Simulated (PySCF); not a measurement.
Here is a computed GFN2-xTB geometry (Å):
```
atom  x, y, z in Å
C1    -2.003    1.759   -0.691
C2    -1.504    0.831   -0.125
C3    -0.877   -0.293    0.542
C4     0.128   -1.004   -0.370
O5     1.196   -0.137   -0.767
C6     2.159    0.066    0.110
O7     2.246   -0.406    1.206
H8    -2.452    2.574   -1.173
H9    -0.362    0.059    1.440
H10   -1.644   -1.012    0.842
H11    0.549   -1.868    0.155
H12   -0.345   -1.319   -1.302
H13    2.903    0.749   -0.335
```

Neutral, closed shell.

Question: Which heavy atoms are bonded, and with what formal order?

Answer: C1–C2 1.20 Å (triple); C2–C3 1.45 Å (single); C3–C4 1.53 Å (single); C4–O5 1.43 Å (single); O5–C6 1.32 Å (single); C6–O7 1.20 Å (double). Bonds to hydrogen (Å): C1–H8 1.05; C3–H9 1.09; C3–H10 1.09; C4–H11 1.10; C4–H12 1.09; C6–H13 1.10.

Question: Write the SMILES.

Answer: `C#CCCOC=O`, C5H6O2. Among its features: ester and alkyne.

Question: What is the point group of this geometry?

Answer: C1 (no symmetry element, even within 0.4 Å).

Question: Describe the place of each heavy atom.

Answer: C1: terminal alkyne carbon; C2: alkyne carbon; C3: propargylic carbon; C4: sp3 carbon bound to oxygen; O5: ester single-bonded oxygen; C6: ester carbonyl carbon; O7: ester carbonyl oxygen.

Question: What is the arrangement about C2?

Answer: It has 2 neighbours (C1, C3) and is linear (angle 178.9°).

Question: What is the arrangement about C4?

Answer: It has 4 neighbours (C3, O5, H11, H12) and is distorted tetrahedral (angles from 105.1° to 111.9°).

The TDDFT B3LYP/def2-SVPD run behind this (13 atoms in its input) took 21 s on one thread of Arm Neoverse V2, with a peak memory of 0.74 GiB. The host was shared, so the time is rough.
